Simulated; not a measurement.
Nudged elastic band run: C$_{2}$H$_{12}$BNSi

input.yaml

```yaml
crystal:
  periodic: [false, false, false]
  atoms:
    - { symbol: B, position_ang: [-0.001081, 0.171518, 0.130562] }
    - { symbol: H, position_ang: [0.132672, -0.452964, 1.184905] }
    - { symbol: C, position_ang: [1.319182, 0.107261, -0.800574] }
    - { symbol: H, position_ang: [1.483492, -0.934888, -1.126436] }
    - { symbol: H, position_ang: [1.252514, 0.705669, -1.729738] }
    - { symbol: H, position_ang: [2.24734, 0.411804, -0.279739] }
    - { symbol: C, position_ang: [-1.407406, -0.144806, -0.601881] }
    - { symbol: H, position_ang: [-1.427858, -1.207773, -0.901575] }
    - { symbol: H, position_ang: [-2.291894, 0.002967, 0.048168] }
    - { symbol: H, position_ang: [-1.581259, 0.433756, -1.52988] }
    - { symbol: "N", position_ang: [-0.106735, 1.780864, 0.720679] }
    - { symbol: H, position_ang: [0.739706, 1.921279, 1.278167] }
    - { symbol: Si, position_ang: [-0.310711, 3.114898, -0.505307] }
    - { symbol: H, position_ang: [-0.380437, 2.563101, -1.872922] }
    - { symbol: H, position_ang: [-1.564997, 3.832499, -0.154239] }
    - { symbol: H, position_ang: [0.858259, 4.020783, -0.351347] }
    - { symbol: H, position_ang: [-0.881187, 1.774333, 1.389358] }
basis:
  gaussian: { orbitals: def2-SVP }
hamiltonian:
  xc: b3lyp
  dispersion: d4
neb:
  order_check: false
  images: 5
  f_tol: 0.05
  max_iterations: 60
  final_atoms:
    - { symbol: B, position_ang: [0.13699132, 0.56525263, -0.78289079] }
    - { symbol: H, position_ang: [0.25840214, 1.04320716, 3.15519267] }
    - { symbol: C, position_ang: [1.32747814, -0.48033381, -0.77054892] }
    - { symbol: H, position_ang: [1.04101226, -1.38499127, -0.20450798] }
    - { symbol: H, position_ang: [1.54611504, -0.82901395, -1.79599099] }
    - { symbol: H, position_ang: [2.26641009, -0.0967177, -0.33790378] }
    - { symbol: C, position_ang: [-1.27416497, 0.14097304, -1.36965112] }
    - { symbol: H, position_ang: [-1.67409086, -0.71812982, -0.8012915] }
    - { symbol: H, position_ang: [-2.04906079, 0.92464736, -1.36942579] }
    - { symbol: H, position_ang: [-1.16351392, -0.21541211, -2.40931978] }
    - { symbol: "N", position_ang: [0.33722064, 1.87180711, -0.26270025] }
    - { symbol: H, position_ang: [1.26930492, 2.07687031, 0.09113814] }
    - { symbol: Si, position_ang: [-0.80830219, 3.20832122, -0.18623607] }
    - { symbol: H, position_ang: [-1.28746928, 3.60657557, -1.54077574] }
    - { symbol: H, position_ang: [-1.99698824, 2.87000014, 0.64743902] }
    - { symbol: H, position_ang: [-0.08677726, 4.35706369, 0.43265288] }
    - { symbol: H, position_ang: [0.23703296, 1.16018141, 2.40302101] }
  initial_path:
    images:
      - { positions_ang: [[-0.001081, 0.171518, 0.130562], [0.132672, -0.452964, 1.184905], [1.319182, 0.107261, -0.800574], [1.483492, -0.934888, -1.126436], [1.252514, 0.705669, -1.729738], [2.24734, 0.411804, -0.279739], [-1.407406, -0.144806, -0.601881], [-1.427858, -1.207773, -0.901575], [-2.291894, 0.002967, 0.048168], [-1.581259, 0.433756, -1.52988], [-0.106735, 1.780864, 0.720679], [0.739706, 1.921279, 1.278167], [-0.310711, 3.114898, -0.505307], [-0.380437, 2.563101, -1.872922], [-1.564997, 3.832499, -0.154239], [0.858259, 4.020783, -0.351347], [-0.881187, 1.774333, 1.389358]] }
      - { positions_ang: [[-0.00368068, 0.11344799, 0.08490114], [0.08153857, -0.30635364, 1.30110282], [1.34039052, 0.06954572, -0.79897484], [1.55807787, -0.97423744, -1.07448679], [1.25399819, 0.64030237, -1.74339243], [2.21527174, 0.44900073, -0.25130774], [-1.40102324, -0.09275452, -0.67358083], [-1.60388261, -1.11090946, -0.80052725], [-2.19104711, 0.299544, -0.13795921], [-1.44679462, 0.311932, -1.655031], [-0.04437586, 1.76939719, 0.67693805], [0.64910764, 1.93385423, 1.36975454], [-0.37286838, 3.11068973, -0.49635506], [-0.5356702, 2.56609382, -1.84638122], [-1.60080967, 3.79761791, -0.06256612], [0.75981849, 4.04583877, -0.44118651], [-0.57845065, 1.47729161, 1.44725347]] }
      - { positions_ang: [[-0.00628035, 0.05537798, 0.03924029], [0.03040514, -0.15974328, 1.41730064], [1.36159904, 0.03183045, -0.79737568], [1.63266374, -1.01358688, -1.02253758], [1.25548239, 0.57493573, -1.75704686], [2.18320348, 0.48619747, -0.22287649], [-1.39464049, -0.04070304, -0.74528066], [-1.77990721, -1.01404593, -0.6994795], [-2.09020023, 0.596121, -0.32408641], [-1.31233024, 0.190108, -1.78018201], [0.01798327, 1.75793037, 0.63319709], [0.55850928, 1.94642945, 1.46134207], [-0.43502576, 3.10648146, -0.48740313], [-0.6909034, 2.56908664, -1.81984045], [-1.63662233, 3.76273681, 0.02910675], [0.66137798, 4.07089454, -0.53102601], [-0.27571431, 1.18025022, 1.50514894]] }
      - { positions_ang: [[-0.00888003, -0.00269203, -0.00642057], [-0.02072829, -0.01313293, 1.53349846], [1.38280756, -0.00588483, -0.79577652], [1.70724961, -1.05293632, -0.97058836], [1.25696658, 0.5095691, -1.77070129], [2.15113522, 0.5233942, -0.19444523], [-1.38825773, 0.01134844, -0.81698049], [-1.95593182, -0.91718239, -0.59843175], [-1.98935334, 0.892698, -0.51021362], [-1.17786586, 0.068284, -1.90533301], [0.08034241, 1.74646356, 0.58945614], [0.46791092, 1.95900468, 1.55292961], [-0.49718314, 3.10227319, -0.47845119], [-0.8461366, 2.57207946, -1.79329967], [-1.672435, 3.72785572, 0.12077963], [0.56293746, 4.09595032, -0.62086552], [0.02702204, 0.88320883, 1.5630444]] }
      - { positions_ang: [[0.03974376, 0.18662285, -0.26524398], [0.07231519, 0.33898044, 2.07406319], [1.36436442, -0.16403449, -0.78736732], [1.48517049, -1.1636213, -0.71522823], [1.3533494, 0.06337475, -1.77913119], [2.18956018, 0.31669023, -0.24226475], [-1.35022681, 0.05455664, -1.00120403], [-1.86198483, -0.85083153, -0.66605167], [-2.00925582, 0.90334779, -0.79661768], [-1.17308188, -0.02628137, -2.0733286], [0.16596849, 1.78824474, 0.30540401], [0.73504225, 1.99829322, 1.06566579], [-0.60088949, 3.13762254, -0.38104615], [-0.99324749, 2.9169115, -1.70912503], [-1.78061941, 3.44190386, 0.29633276], [0.34636589, 4.18298811, -0.26969272], [0.09702568, 0.97553303, 1.84303661]] }
      - { positions_ang: [[0.08836754, 0.37593774, -0.52406738], [0.16535866, 0.6910938, 2.61462793], [1.34592128, -0.32218415, -0.77895812], [1.26309137, -1.27430629, -0.45986811], [1.44973222, -0.3828196, -1.78756109], [2.22798513, 0.10998627, -0.29008427], [-1.31219589, 0.09776484, -1.18542757], [-1.76803785, -0.78448068, -0.73367158], [-2.0291583, 0.91399757, -1.08302174], [-1.1682979, -0.12084674, -2.24132419], [0.25159456, 1.83002593, 0.02135188], [1.00217359, 2.03758177, 0.57840196], [-0.70459584, 3.17297188, -0.28364111], [-1.14035839, 3.26174354, -1.62495038], [-1.88880382, 3.155952, 0.47188589], [0.12979432, 4.2700259, 0.08148008], [0.16702932, 1.06785722, 2.12302881]] }
      - { positions_ang: [[0.13699132, 0.56525263, -0.78289079], [0.25840214, 1.04320716, 3.15519267], [1.32747814, -0.48033381, -0.77054892], [1.04101226, -1.38499127, -0.20450798], [1.54611504, -0.82901395, -1.79599099], [2.26641009, -0.0967177, -0.33790378], [-1.27416497, 0.14097304, -1.36965112], [-1.67409086, -0.71812982, -0.8012915], [-2.04906079, 0.92464736, -1.36942579], [-1.16351392, -0.21541211, -2.40931978], [0.33722064, 1.87180711, -0.26270025], [1.26930492, 2.07687031, 0.09113814], [-0.80830219, 3.20832122, -0.18623607], [-1.28746928, 3.60657557, -1.54077574], [-1.99698824, 2.87000014, 0.64743902], [-0.08677726, 4.35706369, 0.43265288], [0.23703296, 1.16018141, 2.40302101]] }
```

Run as:

```bash
$ dft run input.yaml --threads 4 --pin off --max-ram 5120MiB --backend cpu --events-out ev --progress --plain --runs-dir out
```

Output, in part (warnings, iteration lines, the closing report on the highest movable image, with atoms numbered from 0):

```
NEB end point (image 0): max|allowed force component| = 2.486e-2 eV/Å (the criterion of neb.relax_end_points is 1.000e-2)
NEB end point (image 6): max|allowed force component| = 1.291e-2 eV/Å (the criterion of neb.relax_end_points is 1.000e-2)
NEB iter   1: max|band force component| = 7.297e0 eV/Å  barrier→ = 4.4553 eV  barrier← = 5.0162 eV  Δτ_max = 0.2000 Å  (177 SCF iters)
NEB iter   2: max|band force component| = 4.280e0 eV/Å  barrier→ = 2.8109 eV  barrier← = 3.3718 eV  Δτ_max = 0.2000 Å  (137 SCF iters)
NEB iter   3: max|band force component| = 1.934e0 eV/Å  barrier→ = 2.0096 eV  barrier← = 2.5705 eV  Δτ_max = 0.2000 Å  (142 SCF iters)
NEB iter   4: max|band force component| = 1.911e0 eV/Å  barrier→ = 1.2056 eV  barrier← = 1.7665 eV  Δτ_max = 0.2000 Å  (134 SCF iters)
NEB iter   5: max|band force component| = 1.261e0 eV/Å  barrier→ = 0.5675 eV  barrier← = 1.1284 eV  Δτ_max = 0.1995 Å  (137 SCF iters)
NEB iter   6: max|band force component| = 7.609e-1 eV/Å  barrier→ = 0.3408 eV  barrier← = 0.9016 eV  Δτ_max = 0.1993 Å  (139 SCF iters)
NEB iter   7: max|band force component| = 4.542e-1 eV/Å  barrier→ = 0.2401 eV  barrier← = 0.8010 eV  CI = image 2  Δτ_max = 0.1997 Å  (133 SCF iters)
NEB iter   8: max|band force component| = 2.447e0 eV/Å  barrier→ = 0.6303 eV  barrier← = 1.1912 eV  CI = image 2  Δτ_max = 0.1016 Å  (134 SCF iters)
NEB iter   9: max|band force component| = 2.858e0 eV/Å  barrier→ = 0.8853 eV  barrier← = 1.4462 eV  CI = image 2  Δτ_max = 0.2000 Å  (135 SCF iters)
NEB iter  10: max|band force component| = 2.538e0 eV/Å  barrier→ = 1.1401 eV  barrier← = 1.7009 eV  CI = image 2  Δτ_max = 0.2000 Å  (134 SCF iters)
NEB iter  11: max|band force component| = 1.154e0 eV/Å  barrier→ = 1.1373 eV  barrier← = 1.6982 eV  CI = image 2  Δτ_max = 0.2000 Å  (135 SCF iters)
NEB iter  12: max|band force component| = 8.241e-1 eV/Å  barrier→ = 1.2740 eV  barrier← = 1.8349 eV  CI = image 2  Δτ_max = 0.1026 Å  (137 SCF iters)
NEB iter  13: max|band force component| = 1.740e0 eV/Å  barrier→ = 1.4001 eV  barrier← = 1.9609 eV  CI = image 2  Δτ_max = 0.0498 Å  (135 SCF iters)
NEB iter  14: max|band force component| = 1.185e0 eV/Å  barrier→ = 1.3078 eV  barrier← = 1.8687 eV  CI = image 2  Δτ_max = 0.0997 Å  (140 SCF iters)
NEB iter  15: max|band force component| = 5.466e-1 eV/Å  barrier→ = 1.2448 eV  barrier← = 1.8057 eV  CI = image 2  Δτ_max = 0.1138 Å  (133 SCF iters)
NEB iter  16: max|band force component| = 1.685e-1 eV/Å  barrier→ = 1.2143 eV  barrier← = 1.7752 eV  CI = image 2  Δτ_max = 0.1622 Å  (132 SCF iters)
NEB iter  17: max|band force component| = 1.225e-1 eV/Å  barrier→ = 1.2023 eV  barrier← = 1.7632 eV  CI = image 2  Δτ_max = 0.2000 Å  (131 SCF iters)
NEB iter  18: max|band force component| = 2.501e-1 eV/Å  barrier→ = 1.1882 eV  barrier← = 1.7491 eV  CI = image 2  Δτ_max = 0.1002 Å  (130 SCF iters)
NEB iter  19: max|band force component| = 2.422e-1 eV/Å  barrier→ = 1.1838 eV  barrier← = 1.7447 eV  CI = image 2  Δτ_max = 0.1001 Å  (138 SCF iters)
NEB iter  20: max|band force component| = 8.736e-2 eV/Å  barrier→ = 1.1782 eV  barrier← = 1.7391 eV  CI = image 2  Δτ_max = 0.1455 Å  (133 SCF iters)
NEB iter  21: max|band force component| = 6.873e-2 eV/Å  barrier→ = 1.1735 eV  barrier← = 1.7344 eV  CI = image 2  Δτ_max = 0.0615 Å  (134 SCF iters)
NEB iter  22: max|band force component| = 6.963e-2 eV/Å  barrier→ = 1.1725 eV  barrier← = 1.7333 eV  CI = image 2  Δτ_max = 0.0307 Å  (133 SCF iters)
NEB iter  23: max|band force component| = 4.892e-2 eV/Å  barrier→ = 1.1719 eV  barrier← = 1.7328 eV  CI = image 2  Δτ_max = 0.0000 Å  (256 SCF iters)
Total energy: -12309.12320257 eV, -452.3519342709 hartree
Atom 0 at     0.075778     0.401956    -0.083153 Å, force    -0.008966    -0.037373    -0.048902 eV/Å
Atom 1 at    -0.150319     0.119501     1.275620 Å, force    -0.009741    -0.006356     0.019630 eV/Å
Atom 2 at     1.413709    -0.369589    -0.479816 Å, force     0.003227     0.006076     0.002895 eV/Å
Atom 3 at     1.288272    -1.464283    -0.440150 Å, force    -0.000580    -0.001215    -0.000052 eV/Å
Atom 4 at     1.685284    -0.112598    -1.520595 Å, force    -0.000334    -0.001794     0.000461 eV/Å
Atom 5 at     2.279780    -0.114287     0.155653 Å, force    -0.002399     0.000046    -0.000555 eV/Å
Atom 6 at    -1.293719     0.061819    -0.830446 Å, force    -0.000855     0.005882     0.010672 eV/Å
Atom 7 at    -1.530499    -1.012615    -0.759671 Å, force     0.003750    -0.001871    -0.001599 eV/Å
Atom 8 at    -2.171635     0.611133    -0.449504 Å, force     0.007018    -0.003761    -0.002702 eV/Å
Atom 9 at    -1.198909     0.298621    -1.905707 Å, force     0.001269     0.001510    -0.000448 eV/Å
Atom 10 at     0.319779     1.987024     0.158034 Å, force    -0.002092     0.012466     0.006015 eV/Å
Atom 11 at     1.308826     2.225568     0.205032 Å, force    -0.000023     0.007797    -0.007824 eV/Å
Atom 12 at    -0.764789     3.293187    -0.306556 Å, force     0.007109    -0.006954     0.008030 eV/Å
Atom 13 at    -1.074779     3.302925    -1.765499 Å, force     0.000443     0.002926    -0.001076 eV/Å
Atom 14 at    -2.043735     3.173364     0.447557 Å, force     0.001589     0.000551     0.000354 eV/Å
Atom 15 at    -0.092651     4.575369     0.051798 Å, force    -0.000822     0.001436    -0.000728 eV/Å
Atom 16 at     0.029205     1.123206     1.145605 Å, force     0.001407     0.020633     0.015828 eV/Å
Dipole moment:     0.154244     0.226116     0.114211 e Å
```

The run converged. Neighbouring images differ by up to 1.5 eV, so the band resolves the path poorly. A vibrational analysis at the climbing image gives one clearly imaginary mode, 1347i cm⁻¹: a first-order saddle point. The orbitals stay closed-shell, which can raise the energy where a bond breaks towards radicals; this wasn't checked here.

Final band (atoms are numbered from 1 in the order of the input):

```tsv
image	path coordinate (Å)	energy (kcal/mol)	B1–H2 (Å)	N11–H17 (Å)	H2–H17 (Å)
0	0.00	0.0	1.23	1.02	2.46
1	2.04	0.1	1.23	1.02	2.27
2	4.08	27.0	1.41	1.34	1.03
3	5.19	-7.2	2.41	2.28	0.76
4	6.30	-12.4	3.21	2.79	0.76
5	7.42	-12.9	3.64	2.79	0.76
6	8.53	-12.9	3.97	2.76	0.76
```

Time of the run: 4.7 min on 4 threads of Arm Neoverse V1, with other jobs on the host, peak memory 0.39 GiB.
